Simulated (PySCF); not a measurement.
Here is a job for PySCF.
```python
from pyscf import gto, scf, mp

mol = gto.Mole()
mol.atom = '''
    C    -2.273150   -0.927351   -0.317819
    O    -0.891534   -0.764752   -0.304576
    Si    0.018795    0.301712    0.560120
    C    -0.414337    2.116694    0.187894
    O     1.533363    0.100052   -0.008076
    C     2.179564   -1.071139   -0.398415
    H    -2.779745    0.014915   -0.542572
    H    -2.517838   -1.658404   -1.090013
    H    -2.630451   -1.293672    0.648356
    H    -0.407138    2.289242   -0.887245
    H    -1.399425    2.368694    0.567436
    H     0.302537    2.790125    0.641727
    H     2.986171   -0.798760   -1.081288
    H     1.490890   -1.752397   -0.900805
    H     2.604776   -1.575341    0.473985
'''
mol.basis = 'sto-3g'
mol.charge = 0
mol.spin = 1
mol.verbose = 4
mol.build()

mf = scf.UHF(mol)
mf.kernel()

pt = mp.MP2(mf)
pt.kernel()
print('E(MP2) = %.10f' % pt.e_tot)
```

Question: Predict the number of basis functions from MP2/STO-3G in PySCF.

Answer: 43

Question: What SCF-reference Mulliken (on the basis functions themselves) charges in atom order does MP2/STO-3G give?

Answer: C1 -0.05, O2 -0.46, Si3 0.92, C4 -0.38, O5 -0.46, C6 -0.05, H7 0.05, H8 0.06, H9 0.05, H10 0.05, H11 0.04, H12 0.05, H13 0.06, H14 0.06, H15 0.05

Question: Estimate the SCF-reference <S^2> that MP2/STO-3G returns for this input.

Answer: 0.755

Question: What is the computed SCF-reference HOMO energy (MP2/STO-3G)?

Answer: -5.34 eV

Question: Give the SCF-reference dipole moment at the level MP2/STO-3G.

Answer: 1.66 D

These values belong to the state on which the SCF converged, which isn't shown to be the lowest.
